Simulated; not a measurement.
Ag2+, configuration [Ar] 3d10 4s2 4p4 4d9 5d2 (not the ground configuration). Calculated with a radial shooting solver on a logarithmic mesh with Libxc functionals: Dirac Kohn-Sham, BLYP, spin-unpolarised, spherical densities, finite nucleus; open shells fill j = l - 1/2 first; Fermi nuclear charge, rms radius 4.5454 fm.

Spin-orbit splittings of the eigenvalues, e(l+1/2) - e(l-1/2), with zeta = 2 splitting/(2l+1) and mean radii in bohr:

2p: occ. 6; splitting (eV) 175.5; zeta (eV) 117.0; <r> j=l-1/2 0.1141; <r> j=l+1/2 0.1192
3p: occ. 6; splitting (eV) 30.99; zeta (eV) 20.66; <r> j=l-1/2 0.3599; <r> j=l+1/2 0.3708
3d: occ. 10; splitting (eV) 6.243; zeta (eV) 2.497; <r> j=l-1/2 0.3435; <r> j=l+1/2 0.3470
4p: occ. 4; splitting (eV) 5.438; zeta (eV) 3.625; <r> j=l-1/2 0.9523; <r> j=l+1/2 0.9799
4d: occ. 9; splitting (eV) 0.7439; zeta (eV) 0.2976; <r> j=l-1/2 1.186; <r> j=l+1/2 1.197
5d: occ. 2; splitting (eV) 0.07244; zeta (eV) 0.02898; <r> j=l-1/2 3.790; <r> j=l+1/2 3.813

The run behind this took 0.11 s (wall time) on one thread (processor not recorded).
